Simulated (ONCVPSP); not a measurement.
How hard is this Ho (Z = 67) ONCV potential?

Ho, optimised norm-conserving Vanderbilt (ONCV), made with ONCVPSP 4.0.1 (PBE, fully relativistic). Core [Kr] 4d10 4f10, reference 5s2 5p6 5d1 6s2. Waves: 5s+6s: rc 1.90 bohr, ncon 4, nbas 7, qcut 7.6 1/bohr, 3 projectors, debl 3.7 Ha; 5p: rc 1.75 bohr, ncon 4, nbas 7, qcut 8.1 1/bohr, 2 projectors, debl 2.5 Ha; 5d: rc 1.75 bohr, ncon 4, nbas 7, qcut 6.6 1/bohr, local. Local part: the d channel. Core correction: none.

Open shells are filled in proportion to 2j + 1.

Question: For each optimised wave give the share of its norm inside rc, the residual kinetic energy above qcut (Ha) and the cutoffs (Ha) for errors of 10, 1, 0.1 and 0.01 mHa per electron.

Answer:

```tsv
wave	norm inside rc	residual KE	10 mHa	1 mHa	0.1 mHa	0.01 mHa
5s	0.924	1.7e-07	13.6	17.8	21.2	23.9
6s	0.046	4.4e-08	10.2	15.5	19.8	23.1
s projector 3	0.116	2.4e-06	16.2	21.2	24.7	27.2
5p j=3/2	0.716	3.6e-07	15.2	21.1	25.2	28.6
p projector 2 j=3/2	0.076	1.1e-06	14.1	21.2	25.9	29.6
5p j=1/2	0.784	4.7e-07	14.8	21.1	25.4	28.8
p projector 2 j=1/2	0.078	2.0e-06	13.3	21.4	26.4	30.2
5d j=5/2	0.214	2.9e-06	6.5	9.0	11.4	18.9
5d j=3/2	0.238	3.7e-06	6.9	9.5	11.7	19.1
```

The occupied waves need 21 Ha and 25 Ha for 1 and 0.1 mHa. 1 of 4 tests not solved or not reliable.

The ONCVPSP run behind this took 7.7 s on one thread (processor not recorded).
